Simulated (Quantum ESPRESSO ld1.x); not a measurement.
The numbers below are computed, except where a source is named.
Task: All-electron atom: Pa32+ in [Kr] 4d10 4f13 (the NIST ground configuration). Code: ld1.x of Quantum ESPRESSO 7.5. Model: scalar-relativistic Kohn-Sham, LDA (Slater exchange, VWN5 correlation), spin-polarised, spherical densities, point nucleus; open shells are filled with parallel spins first. Some entries of the table are withheld. Estimate them.

orbital  occ.  eigenvalue (hartree)  r(max) (bohr)
1s down     1              -4188.29         0.0083
1s up       1              -4188.29         0.0083
2s up       1              -809.121          0.049
2s down     1              -809.118          0.049
2p up       3              -680.597          0.042
2p down     3              -680.595          0.042
3s up       1              -229.565          0.139
3s down     1              -229.520          0.139
3p up       3              -193.767          0.141
3p down     3              -193.720          0.141
3d up       5              -162.371          0.116
3d down     5              -162.334          0.116
4s up       1              -82.8836            (1)
4s down     1              -82.8184            (2)
4p up       3              -70.9748          0.327
4p down     3              -70.9137          0.327
4d up       5              -58.9375            (3)
4d down     5              -58.8776            (4)
4f up       7              -46.2648          0.283
4f down     6              -46.1982          0.283

Result: 
(1) 4s up r(max) (bohr): 0.306
(2) 4s down r(max) (bohr): 0.306
(3) 4d up r(max) (bohr): 0.329
(4) 4d down r(max) (bohr): 0.329

Timing: the calculation behind this took 0.77 s on one thread (processor not recorded).
